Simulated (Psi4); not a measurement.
CHAlClNO (SMILES O=C=[N][AlH][Cl]), singlet, geometry from GFN2-xTB (such geometries of metal compounds can be far from the true shape).

The Psi4 input:
```
memory 2 GB

molecule {
0 1
  Al   -0.38930082   -0.75668200    0.50259179
  Cl    1.32440626   -1.08909672    1.50299283
  H    -1.65416971   -1.56624401    0.68938564
  N    -0.53676145    0.55434474   -0.70819965
  C    -0.74892359    1.39477249   -1.53303043
  O    -0.94361930    2.20858827   -2.32729712
}

set basis def2-svp
set freeze_core true

energy('mp4')
print_variables()
```

Give the nuclear repulsion energy at the level MP4/def2-SVP in Psi4 1.11.

219.9142 Eh

What is the computed number of basis functions (MP4/def2-SVP)?

83

What MP2 correlation energy does MP4/def2-SVP give?

-0.6404 Eh

What total energy does MP4/def2-SVP give?

-869.6567 Eh

Roughly what does it cost on one core?

around 21 core-seconds (rough).
